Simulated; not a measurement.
Values are calculated unless marked as measured or tabulated.
The magnesium ion Mg+, configuration [Ne] 3s1.

Level of theory: non-relativistic Kohn-Sham, BLYP, spin-unpolarised, spherical densities, point nucleus (a radial shooting solver on a logarithmic mesh with Libxc functionals).

Energy parts (hartree):
| part | energy |
|---|---|
| total | -199.80300 |
| kinetic | 199.46952 |
| electron-nucleus | -475.09587 |
| Hartree | 92.08371 |
| exchange-correlation | -16.26037 |

Orbitals (lengths in bohr, moments of r in powers of bohr; r(max) is where P^2 peaks; r(90%) holds 90 % of the orbital's charge):
orbital  occ.  eigenvalue (hartree)     <r>  r(90%)   r(max)
1s          2             -46.57882  0.1309   0.234  0.08537
2s          2              -3.24831  0.6990    1.11   0.5477
2p          6              -2.04580  0.6883    1.18   0.4774
3s          1              -0.41853   2.779    4.22    2.324
3p          0              -0.25855   3.499    5.37    2.901

The highest occupied level is 3s at -11.389 eV. Virial ratio -V/T = 2.00167. For comparison, the ionisation energy in NIST's Atomic Spectra Database is 15.035 eV (measured). In exact Kohn-Sham theory the highest level is minus the ionisation energy, but local and semilocal functionals leave it too shallow, through self-interaction and a potential that decays too fast; potentials with the right tail come closer.

Beside tabulated values, note that spin-unpolarised runs miss the spin-polarisation part of the exchange energy of open shells.

Time and hardware: the calculation behind this took 0.06 s of wall time on one thread (processor not recorded).
